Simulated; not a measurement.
Task: These are the eigenvalues of the occupied orbitals of an atom or ion with whole-number occupations (hartree). All-electron calculation, Dirac Kohn-Sham, LB94 model potential, spin-unpolarised, spherical densities, finite nucleus; Fermi nuclear charge, rms radius of each element as measured or else 0.836 A^(1/3) + 0.57 fm. Program: a radial shooting solver on a logarithmic mesh with Libxc functionals.

| orbital | eigenvalue |
|---|---|
| 1s1/2 | -4049.299 |
| 2s1/2 | -756.3967 |
| 2p1/2 | -730.3446 |
| 2p3/2 | -603.2652 |
| 3s1/2 | -194.8658 |
| 3p1/2 | -182.7415 |
| 3p3/2 | -153.6603 |
| 3d3/2 | -133.8719 |
| 3d5/2 | -127.8947 |
| 4s1/2 | -53.99187 |
| 4p1/2 | -48.53142 |
| 4p3/2 | -41.07461 |
| 4d3/2 | -32.19484 |
| 4d5/2 | -30.81003 |
| 4f5/2 | -19.17565 |
| 4f7/2 | -18.81861 |
| 5s1/2 | -16.95854 |
| 5p1/2 | -14.85350 |
| 5p3/2 | -13.07581 |
| 5d3/2 | -9.94432 |
| 5d5/2 | -9.67422 |

Which element is it, and in what charge state? The configuration may be excited. Open shells, if any, fill j = l - 1/2 first.

Result: Z = 90, thorium, charge +12: Th12+ in [Xe] 4f14 5d10. The list shows which subshells hold electrons but not how many an open one holds; the 1s level, -4049.3 hartree, gives Z - s = 90.0 by -(Z - s)^2/2, which with screening and relativity narrows Z to a few neighbours, and the depths of the outer levels then fix element, charge and occupations together.

Run time: the run behind this took 0.16 s on one thread (processor not recorded).
